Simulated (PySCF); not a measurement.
Compound: C₆H₆O₂S (charge +1 and doublet state).
Geometry (GFN2-xTB, Å), atoms numbered from 1 in this order:
```xyz
15
C6H6O2S angstrom
C     -0.660   -2.732    0.136
C     -0.630   -1.406    0.412
C      0.161   -0.488   -0.295
C      0.839    0.311   -0.898
C      1.570    1.422   -1.492
O      1.421    2.534   -1.061
O      2.347    1.050   -2.481
S     -1.630   -0.800    1.726
C     -1.278    0.953    1.730
H     -1.281   -3.408    0.700
H     -0.059   -3.146   -0.659
H      2.831    1.798   -2.872
H     -0.218    1.125    1.912
H     -1.546    1.394    0.770
H     -1.871    1.400    2.525
```

The hyperfine couplings belong to this conformer and change with its torsions.

The species is `[CH2+][C](C#CC(=O)O)SC` [radical] (charge +1).

Computed, not measured: PySCF 2.14.0, UKS B3LYP, pcH-1 on C H O S, non-relativistic, mean-field spin-orbit, GIAO. One conformer (not necessarily the lowest) at the GFN2-xTB geometry, without solvent, vibrations or thermal averaging. The geometry wasn't refined by DFT: couplings that depend on bond lengths, twists or pyramidal angles can differ widely from those at the functional's own minimum, by a factor of two or more for some ions and for spin on atoms past the first row. The SCF solution wasn't tested for stability.

Principal values of hyperfine tensors in MHz (contact, dipolar and spin–orbit terms together), for some of the nuclei:

| atom | isotope | A1 | A2 | A3 | alike by the symmetry of this geometry |
| --- | --- | --- | --- | --- | --- |
| H13 | 1H | 59.71 | 61.86 | 68.39 | H14 |
| C1 | 13C | -1.42 | -0.29 | 118.81 | none |
| H11 | 1H | -52.86 | -36.51 | -12.90 | none |
| H10 | 1H | -48.34 | -35.33 | -12.80 | none |
| S8 | 33S | -33.58 | -28.61 | 129.18 | none |
| C9 | 13C | -12.27 | -11.84 | -4.92 | none |
| C4 | 13C | -2.04 | 0.04 | 10.95 | none |
| C5 | 13C | -3.10 | -1.93 | -1.54 | none |

**Question.** Give the isotropic coupling of each nucleus in MHz and in mT (g = 2.0113), and the anisotropic part.

**Answer.** a_iso is a third of the trace, T = A − a_iso, and a(mT) = a(MHz)/(g × 13.996). The tensors hold a spin–orbit part: the run splits a_iso into a_FC + a_SO, and T includes its anisotropic share.

```tsv
atom	a_iso (MHz)	a_FC	a_SO	a_iso (mT)	T1	T2	T3
H13	63.32	63.31	0.01	2.249	-3.61	-1.46	5.07
C1	39.03	39.18	-0.15	1.387	-40.45	-39.33	79.78
H11	-34.09	-34.10	0.01	-1.211	-18.77	-2.42	21.19
H10	-32.16	-32.15	0.00	-1.142	-16.19	-3.17	19.36
S8	22.33	22.31	0.02	0.793	-55.91	-50.95	106.85
C9	-9.67	-9.88	0.21	-0.344	-2.59	-2.17	4.76
C4	2.98	2.85	0.13	0.106	-5.02	-2.94	7.97
C5	-2.19	-2.20	0.01	-0.078	-0.91	0.26	0.65
```

**Question.** What spin density at the nucleus of S8 lies behind its contact coupling (g_N = 0.42921)?

**Answer.** a_FC = (2μ0/3) gₑ μB g_N μN ρ(0)/(2S·h) = 800.24 MHz × g_N × ρ(0)/(2S), with ρ in bohr⁻³. With a_FC = 22.31 MHz and 2S = 1, ρ(0) = 0.06495 bohr⁻³.

**Question.** C2 (13C, g_N = 1.40482) isn't in the table. Its spin density at the nucleus is -0.0235 bohr⁻³. What is its contact coupling?

**Answer.** By the same relation, a_FC = -26.4 MHz. The spin–orbit term adds +0.37 MHz. Its full tensor has the principal values -28.81, -27.00, -22.31 MHz.

**Question.** Which nucleus of the table has the largest anisotropic coupling, and what is its form?

**Answer.** S8: -55.9, -50.9, 106.9 MHz (the dipolar term alone has -54.9, -52.0, 106.9), nearly axial, close to the ratio −1:−1:+2, the form that spin in one p orbital centred on that nucleus gives.

**Question.** What first-order splitting does C1 cause when the field lies along A1, A2 or A3 of its tensor (g taken as isotropic, no quadrupole term)?

**Answer.** 2 lines (I = 1/2), spaced by |A_i|/(g × 13.996): 0.05, 0.01, 4.22 mT along the axes of A1, A2 and A3.

Hardware: Arm Neoverse V1, one thread, no GPU (shared host). Cost: 2.3 min wall (grids of density and orbitals included), 1.1 GiB resident at most.

The SMILES draws the unpaired electron on C2; the largest computed Mulliken spin population is on S8 (0.54 against -0.07).
